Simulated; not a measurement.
A set of 12 reactions (redistribution), with CCSD(T)/CBS values in kJ/mol:

```json
{"reaction": "`N=[CH][Al]([SH])[Cl]` + `C[SiH2]N` → `[CH3][Al]([SH])[Cl]` + `N=C[SiH2]N`", "ΔE": "-8.8"}
{"reaction": "`O[SiH](F)NBS` + `C[SiH2]N` → `N[SiH2][SiH](O)F` + `CNBS`", "ΔE": "165.1"}
{"reaction": "`F[SiH]1CS1` + `CN(C)B[SiH3]` → `F[Si]1([SiH3])CS1` + `BN(C)C`", "ΔE": "-23.8"}
{"reaction": "`[CH3][Ti]([NH2])([OH])[F]` + `CN(C)[Si]O` → `[CH3][Ti]([OH])([OH])[F]` + `CN(C)[Si]N`", "ΔE": "-18.7"}
{"reaction": "`[SiH3]N([SiH2]Cl)[SiH2]Cl` + `CS[SiH2]O` → `O[SiH2]S[SiH2]Cl` + `CN([SiH3])[SiH2]Cl`", "ΔE": "20.6"}
{"reaction": "`N=[C](Cl)[GeH3]` + `F[C@H]1O[Si@H]1[SiH3]` → `F[C@H]1O[Si@H]1[GeH3]` + `N=C([SiH3])Cl`", "ΔE": "-33.9"}
{"reaction": "`CC([SiH3])BF` + `F[SiH](F)Cl` → `F[SiH]([SiH3])Cl` + `CC(F)BF`", "ΔE": "254.3"}
{"reaction": "`CB(C)[SeH]` + `O=C=NB(Cl)Cl` → `CB(Cl)[SeH]` + `CB(Cl)N=C=O`", "ΔE": "-17.3"}
{"reaction": "`[SiH3][O][AlH][SiH3]` + `FC([SiH3])S` → `F[CH](S)[AlH][SiH3]` + `[SiH3]O[SiH3]`", "ΔE": "39.6"}
{"reaction": "`C[Se][SiH2][Se]C` + `C[O][Ga]([F])[F]` → `CO[SiH2][Se]C` + `C[Se][Ga]([F])[F]`", "ΔE": "-89.5"}
{"reaction": "`C[Si](F)(Cl)C#N` + `[CH3][Y]([F])[F]` → `N#C[Si](F)(F)Cl` + `[CH3][Y]([CH3])[F]`", "ΔE": "130.6"}
{"reaction": "`OCB1[SiH2][SiH2]1` + `C[NH][AlH2]` → `CB1[SiH2][SiH2]1` + `OC[NH][AlH2]`", "ΔE": "-44.8"}
```

Program: an electronic-structure code. Geometries: PBE0-D4/def2-TZVP. ΔE: electronic, gas phase. CCSD(T)/CBS adds triple-zeta CCSD(T) − MP2 to the extrapolated MP2 energy (def2 sets, frozen cores). Functionals use def2-TZVPP. B3LYP here is the variant with VWN-RPA as its local correlation; programs differ in this. Elements past krypton have def2 core potentials. For Ga, Ge, Se, Ti, Y outer-core shells are correlated without core-valence functions, which leaves a few kJ/mol of doubt a bond. Scalar relativity is left out up to krypton. Each species was taken in one conformer, which may not be the lowest. Close contacts that the SMILES don't draw, and that count in the energies: Al···S 2.55 Å in `F[CH](S)[AlH][SiH3]`.

Question: Give the mean, mean absolute and largest difference (level minus CCSD(T)/CBS, kJ/mol) for: PBE-D4, r2SCAN-D4, ωB97X-V, ωB97M-V, B2PLYP, PBE, PBE0, B3LYP, CCSD/def2-TZVPP, CCSD(T)/def2-TZVPP, MP2/def2-QZVPP, SCS-MP2/def2-QZVPP, HF/CBS(def2), CCSD/CBS(def2). (An estimate is asked.)

Answer: the program gave:
```csv
level,mean,mean absolute,largest
PBE-D4,-5.4,8.6,-30.9
r2SCAN-D4,-2.8,3.3,-9.7
ωB97X-V,-1.9,4.7,-17.3
ωB97M-V,-0.9,2.0,-5.3
B2PLYP,-1.2,2.3,-6.8
PBE,-5.9,8.4,-33.5
PBE0,-4.4,5.8,-23.1
B3LYP,-3.7,5.3,-21.5
CCSD/def2-TZVPP,-0.1,1.8,-6.7
CCSD(T)/def2-TZVPP,-0.2,1.7,-6.1
MP2/def2-QZVPP,2.6,3.7,19.6
SCS-MP2/def2-QZVPP,1.8,2.3,10.1
HF/CBS(def2),-0.8,5.0,14.8
CCSD/CBS(def2),0.0,1.0,2.8
```

The largest T1 diagnostic in the set is 0.023, for `[CH3][Ti]([NH2])([OH])[F]` (customary mark 0.02).

CCSD(T)/CBS is a level of theory with its own doubt, and the functionals carry their triple-zeta basis error, so these figures describe this set and don't rank the functionals.

Wall times of runs on species here (5 to 15 atoms): PBE-D4/def2-TZVPP single point (47 runs), 1.1 to 8 s each on 2 to 4 threads, plus one NVIDIA H100 GPU for 4 of the runs; r2SCAN-D4/def2-TZVPP single point (47 runs), 2 to 10 s each on 2 to 4 threads, plus one NVIDIA H100 GPU for 4 of the runs; B97M-V/def2-TZVPP single point (37 runs), 2.9 to 20 s each on 2 to 4 threads, plus one NVIDIA H100 GPU for one of the runs; wB97M-V/def2-TZVPP single point (47 runs), 3.6 to 23 s each on 2 to 4 threads, plus one NVIDIA H100 GPU for 4 of the runs; PBE0-D4/def2-TZVP relaxation (47 runs), 6.5 s to 2.7 min each on 2 to 4 threads, plus one NVIDIA H100 GPU for 6 of the runs; PBE0-D4/def2-TZVP vibrational analysis (37 runs), 35 s to 5.2 min each on 2 to 4 threads, plus one NVIDIA H100 GPU for 2 of the runs. They ran on various AMD EPYC, Arm Neoverse and Intel Xeon processors (where recorded). Some hosts and some GPUs were shared, so the times are rough. The program was a development build.
